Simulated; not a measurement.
Gas-phase reaction in SMILES: COC(=O)/C=C\F [methyl (Z)-3-fluoroprop-2-enoate] + 8 [H][H] (H2) → 4 C (CH4) + F (HF) + 2 O (H2O)
Geometries: B3LYP-D3(BJ)/def2-TZVP minima from the program, one conformer each, not searched for the lowest.

Wanted: energy of full hydrogenation (electronic energy difference), in eV. Valence correlation only, unless marked. No spin-orbit coupling. Non-relativistic. CBS(X,Y): correlation extrapolated as X^-3; Hartree-Fock from the larger set.

```csv
level,program,energy of full hydrogenation (eV)
HF/cc-pVQZ,unnamed code,-7.82
r2SCANh-D4/def2-TZVPD,unnamed code + dftd4,-7.12
```

### Question
What does CCSD(T)/CBS(cc-pVTZ,cc-pVQZ) give?

### Answer
-7.41 eV
